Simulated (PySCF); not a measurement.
## Static response to an electric field

SiEt2(OEt)2, C8H20O2Si.
Structure used (PBE0-D3(BJ)/def2-SVP), in Å, numbered top down from 1:
```
atom  x, y, z in Å
Si1    0.1898   -0.0707    0.2532
C2     0.2603    0.1289    2.1135
C3     0.2375    1.5719    2.6147
H4     1.1479   -0.4056    2.4966
H5    -0.6122   -0.4222    2.5075
H6     0.2047    1.6202    3.7146
H7     1.1266    2.1343    2.2900
H8    -0.6413    2.1061    2.2237
C9     1.8409    0.1109   -0.6225
C10    2.5091    1.4743   -0.4581
H11    1.6632   -0.1067   -1.6910
H12    2.5126   -0.6931   -0.2710
H13    3.4383    1.5528   -1.0444
H14    1.8422    2.2888   -0.7819
H15    2.7713    1.6738    0.5928
O16   -0.8839    1.0767   -0.2853
C17   -1.3316    1.1932   -1.6138
C18   -2.4554    2.2007   -1.6802
H19   -0.4997    1.5135   -2.2720
H20   -1.6762    0.2112   -1.9869
H21   -2.8174    2.3165   -2.7131
H22   -3.2966    1.8777   -1.0487
H23   -2.1148    3.1822   -1.3174
O24   -0.4762   -1.5449   -0.1636
C25    0.0526   -2.8142    0.1105
C26   -0.9178   -3.8762   -0.3522
H27    1.0273   -2.9494   -0.3993
H28    0.2451   -2.9314    1.1956
H29   -0.5269   -4.8845   -0.1475
H30   -1.8829   -3.7618    0.1635
H31   -1.0979   -3.7835   -1.4338
```

Level: B3LYP/def2-SVPD (PySCF), static field, nuclei fixed, core orbitals frozen in the response. The polarisability tensor in these axes (au):

```
x   127.17   1.22   3.27
y     1.22 139.37   0.62
z     3.27   0.62 127.92
```

What are the eigenvalues, a third of the trace, and Δα (Δα² = ½Σ(αi − αj)² over the three pairs)?

Principal values 124.24, 130.65 and 139.57 au; mean 131.49 au = 19.48 Å³ = 21.68 × 10⁻⁴⁰ C²·m²/J; Δα = 13.34 au (10 % of the mean).

What is the dipole moment, and where does it point?

(1.12, -0.79, -0.24) D, 1.39 D in size, pointing from the negative to the positive side. Measured along this direction, the outermost atoms are H22 at the negative end and H27 and H12 at the positive end.

In a dilute gas of rigid molecules at 350 K, how does the orientational term μ²/3kT compare with the electronic polarisability?

In Gaussian units μ²/3kT = 13.41 Å³ against 19.48 Å³, a ratio of 0.69; the Debye molar polarisation (4π/3)N_A(α + μ²/3kT) is 83.0 cm³/mol, leaving out the vibrational part.

What depolarisation ratio follows for Rayleigh scattering of linearly polarised light, taking the static tensor?

ρ = 3Δα²/(45ᾱ² + 4Δα²) = 533.6/(777987 + 711.4) = 0.000685.

Refractivity n − 1 of an ideal gas of it at 350 K and 1 atm, from the electronic α?

N = p/kT = 2.0968 × 10¹⁹ cm⁻³, so n − 1 = 2π × N × 19.48 × 10⁻²⁴ cm³ = 2567 × 10⁻⁶ at long wavelengths.

The structure is a single PBE0-D3(BJ)/def2-SVP conformer in the gas phase; no vibrational or solvent corrections.

The TDDFT B3LYP/def2-SVPD run behind this (31 atoms in its input) needed 3.3 min of wall time on 2 threads of AMD EPYC 7R43, with a peak memory of 2.3 GiB. The host was shared with other jobs, which can slow a run.
